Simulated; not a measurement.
Reaction (formal exchange of groups at a Ge–B bond): `C[BH][GeH2][CH3]` + `C=N` → `[CH3][GeH2][CH]=N` + `BC`

Gas-phase electronic energies from the program, PBE0-D4/def2-TZVP geometries. CCSD(T)/CBS is the MP2 limit (def2-TZVPP, def2-QZVPP) plus CCSD(T) − MP2 in def2-TZVPP, frozen cores. This one scheme is used for every species. DFT in def2-TZVPP. For Ge outer-core shells are correlated without core-valence functions, which leaves a few kJ/mol of doubt a bond. Scalar relativity is left out up to krypton. Each species was taken in one conformer, which may not be the lowest.

| level | ΔE (kJ/mol) |
| --- | --- |
| PBE0-D4 | 11.0 |
| ωB97X-V | 6.3 |
| ωB97M-V | 5.5 |
| r2SCAN | 7.5 |

**Question.** What does CCSD(T)/CBS give? (Estimate.)

**Answer.** Computed: +8.5 kJ/mol. The listed levels differ from it by 2.5, -2.2, -3.0, -1.0 kJ/mol.

Largest T1 diagnostic among the species: 0.012.

CCSD(T)/CBS has its own doubt, a few kJ/mol and more with outer-core shells, so smaller differences from it don't rank the levels.

Wall-clock times of runs on species here (5 to 13 atoms): PBE0-D4/def2-TZVPP single point (4 runs), 0.8 to 3.6 s each; CCSD(T)/def2-TZVPP single point (4 runs), 2.5 s to 4.6 min each. They ran on 2 to 4 threads of Arm Neoverse V1 (where recorded). Some hosts were shared, so the times are rough. The program was a development build.
